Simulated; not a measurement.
Species: V IV. Configuration: [Ar] 3d2.

Method: scalar-relativistic Kohn-Sham, r2SCAN, spin-polarised, spherical densities, finite nucleus; open shells are filled with parallel spins first; meta-GGA in the generalised Kohn-Sham scheme; Fermi nuclear charge, rms radius 3.6002 fm; computed with a radial shooting solver on a logarithmic mesh with Libxc functionals.

Energy parts (hartree):
| part | energy |
|---|---|
| total | -947.38369 |
| kinetic | 956.27117 |
| electron-nucleus | -2229.77438 |
| Hartree | 370.61985 |
| exchange-correlation | -44.50033 |

Orbitals (lengths in bohr, moments of r in powers of bohr):
| orbital | occ. | eigenvalue (hartree) | <r^2> | <r^4> | <r> |
|---|---|---|---|---|---|
| 1s up | 1 | -199.1911 | 0.005941 | 0.00009102 | 0.06645 |
| 1s down | 1 | -199.1920 | 0.005941 | 0.00009101 | 0.06645 |
| 2s up | 1 | -23.73148 | 0.1119 | 0.02203 | 0.3076 |
| 2s down | 1 | -23.69199 | 0.1115 | 0.02189 | 0.3072 |
| 2p up | 3 | -19.97551 | 0.09252 | 0.01761 | 0.2740 |
| 2p down | 3 | -19.94517 | 0.09217 | 0.01745 | 0.2735 |
| 3s up | 1 | -3.94828 | 1.008 | 1.616 | 0.9368 |
| 3s down | 1 | -3.84022 | 1.014 | 1.641 | 0.9394 |
| 3p up | 3 | -2.93188 | 1.152 | 2.240 | 0.9928 |
| 3p down | 3 | -2.82383 | 1.159 | 2.275 | 0.9957 |
| 3d up | 2 | -1.38651 | 1.682 | 5.944 | 1.167 |
| 3d down | 0 | -1.27303 | 1.703 | 6.220 | 1.171 |
| 4s up | 0 | -0.99206 | 7.139 | 75.13 | 2.517 |
| 4p up | 0 | -0.77048 | 9.414 | 132.0 | 2.887 |

The highest occupied level is 3d up at -37.729 eV. Summed over all electrons, <r^2> = 13.11 bohr^2, which gives a Langevin (diamagnetic) susceptibility term of -10.4 x 10^-6 cm^3/mol. Spin moment in Bohr magnetons: 2. The density falls to 0.001 e/bohr^3 at r = 2.77 bohr. The electron density at the nucleus is 9933 e/bohr^3 (large components only).

Cost: the run behind this took 0.14 s of wall time on one thread (processor not recorded).
